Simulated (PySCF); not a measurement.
Predicted microwave data (PBE0/pcSseg-1 in PySCF (dipole) on a GFN2-xTB geometry, gas phase) for one isomer of C10H8O:

* Rotational constants: A = 1477, B = 1169, C = 675.1 MHz
* Dipole components: |μa| = 1.44 D, |μb| = 2.38 D, |μc| = 1.12 D
* Inertial defect: -25.62 u·Å²
* κ: 0.23

Problem. Which structure is it? (One computed conformer of each.)
A. `[CH:1]1=[CH:2][C@@H:3]2[C:4]([c:5]3[cH:6][cH:7][cH:8][o:9]3)=[CH:10][C@H:11]12` with C3–C4–C5–C6 -1°
B. `[CH:1]#[C:2][c:3]1[cH:4][cH:5][cH:6][cH:7][c:8]1[C:9]([CH3:10])=[O:11]` with C7–C8–C9–C10 -150°
C. `[cH:1]1[cH:2][cH:3][c:4](-[c:5]2[cH:6][cH:7][o:8][cH:9]2)[cH:10][cH:11]1` with C3–C4–C5–C6 156° (3-phenylfuran)

Solution. B. It is C#Cc1ccccc1C(C)=O, an asymmetric top, point group C1. The candidates at the same level (rigid rotor, commonest isotopes):

| SMILES | A (MHz) | B (MHz) | C (MHz) | μa (D) | μb (D) | μc (D) | Δ (u·Å²) | point group | rotor |
| --- | --- | --- | --- | --- | --- | --- | --- | --- | --- |
| C#Cc1ccccc1C(C)=O | 1477 | 1169 | 675.1 | 1.44 | 2.38 | 1.12 | -25.62 | C1 | asymmetric top |
| c1ccc(-c2ccoc2)cc1 | 3606 | 671.5 | 573.7 | 0.30 | 0.37 | 0.08 | -11.89 | C1 | near-prolate asymmetric top |
| C1=C[C@@H]2C(c3ccco3)=C[C@H]12 | 3500 | 711.1 | 633.3 | 0.36 | 0.59 | 0.00 | -57.09 | C1 | near-prolate asymmetric top |

`c1ccc(-c2ccoc2)cc1` has A 144 % too high; `C1=C[C@@H]2C(c3ccco3)=C[C@H]12` has A 137 % too high. No structure here is proved a minimum.

Cost: 3 timed runs behind this (PBE0/pcSseg-1 NMR shielding; inputs of 19 atoms) took 38 to 58 s of wall time each, on one thread of Intel Xeon Platinum 8488C (where recorded). Some hosts were shared, so the times are rough.
